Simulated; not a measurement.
CH₆AlBN₂ (`C=N[BH][AlH][NH2]`). Charge 0, multiplicity 1.

```xyz
11

C     1.131    1.971    0.083
N     1.205    0.748    0.318
B     1.229   -0.573    0.552
Al   -0.562   -1.617    0.062
N    -1.908   -0.662   -0.588
H     0.778    2.673    0.842
H     1.421    2.380   -0.887
H     2.234   -1.045    1.006
H    -0.840   -3.177    0.210
H    -1.884    0.334   -0.739
H    -2.804   -1.032   -0.859
```

(1) Give the diagnostics of a CCSD(T)/def2-TZVPP run (frozen core, the Gaussian-basis code of the program). (An estimate is asked.)

Answers

(1) The program gave: T1 = 0.0173, largest single amplitude 0.044, largest double 0.032, (T) share of the correlation energy 4.2 %, 11 CCSD cycles. The RHF solution is stable towards an unrestricted one. T1 lies under the customary mark of 0.02 for closed shells.
